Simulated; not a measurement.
Results at the PBE0-D4/def2-TZVP geometry: size of the dipole moment (B3LYP/def2-TZVPP) 1.89 D; HOMO energy (B3LYP/def2-TZVPP) -7.25 eV; LUMO energy (ωB97M-V/def2-TZVPP) 0.42 eV.

Each molecule was computed in one conformer, which needn't be the lowest.

Question: Which molecule gave them?
A. `BC(F)BC`
B. `BOCCS`
C. `CCBBO`
D. `BCCBO`

Answer: C. The others give `BOCCS`: 0.86, -6.91, 1.30; `BC(F)BC`: 2.23, -8.31, 0.14; `BCCBO`: 1.35, -7.93, 0.59.

B3LYP here is the variant with VWN-RPA as its local correlation; programs differ in this.

Wall time of a run on species here: PBE0-D4/def2-TZVP vibrational analysis, 2.9 min. It ran on 4 threads (processor not recorded). Development build of the program.
